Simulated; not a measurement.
Input (CCSD(T)/def2-SVPD):

Input:
```yaml
crystal:
  periodic: [false, false, false]
  atoms:
    - {symbol: Zn, position_ang: [-0.37282179, -0.67969828, -0.28983161]}
    - {symbol: S, position_ang: [0.60743641, 1.24061584, 0.46642525]}
    - {symbol: H, position_ang: [1.46567121, 0.54109494, 1.23214432]}
basis:
  gaussian:
    orbitals: def2-SVPD
magnetization: {spin_polarized: true, initial_magnetization: 1}
correlation: {method: ccsd_t, electrons: outside_noble_gas}
```

Output:

```
Functional definition: HF
integrals: 0.07 GiB planned
642 factors; integrals over basis functions are off by at most 1.0e-3 eV
mean field: 0.26 GiB planned
mean field evaluation 1: about -59199.0316 eV, gradient 1.0e1 eV
mean field evaluation 2: about -59199.0546 eV, gradient 1.1e1 eV
mean field evaluation 4: about -59200.1899 eV, gradient 1.9e0 eV
mean field evaluation 8: about -59200.2889 eV, gradient 2.2e-1 eV
mean field evaluation 16: about -59200.2913 eV, gradient 2.3e-6 eV
mean field evaluation 32: about -59197.5655 eV, gradient 4.6e-1 eV
mean field evaluation 64: about -59196.3052 eV, gradient 2.9e-3 eV
mean field -59200.29132066 eV, -2175.5705786354 hartree, gradient 2.3e-6 eV, S^2 0.757930; 1 other end points of the search recorded, 0 dependent functions left out
determinant -59200.29132066 eV, -2175.5705786354 hartree, with singles and doubles -59211.90066719 eV, -2175.9972142514 hartree
determinant -59197.58171868 eV, -2175.4710025994 hartree, with singles and doubles -59209.30324593 eV, -2175.9017607806 hartree
14 core orbitals not correlated
reference -59200.29132066 eV, -2175.5705786354 hartree; 10, 9 occupied and 45, 46 virtual orbitals, 642 factors
second order -11.67890971 eV of doubles, -0.00000000 eV of singles
coupled cluster: 0.21 GiB planned
cycle   1  -11.61027503 eV  change   -9.3e-4 eV  update   1.4e-3
cycle   2  -11.61015825 eV  change    1.2e-4 eV  update   9.4e-4
cycle   3  -11.61028788 eV  change   -1.3e-4 eV  update   5.1e-4
cycle   4  -11.61043395 eV  change   -1.5e-4 eV  update   1.7e-4
cycle   5  -11.61067990 eV  change   -2.5e-4 eV  update   4.6e-5
cycle   6  -11.61070505 eV  change   -2.5e-5 eV  update   1.4e-5
cycle   7  -11.61070592 eV  change   -8.8e-7 eV  update   5.4e-6
perturbative correction -0.37223243 eV, -0.0136792896 hartree
Total energy: -59212.27425901 eV, -2176.0109434977 hartree
```

The spin state was set by rule; other spins were not relaxed.
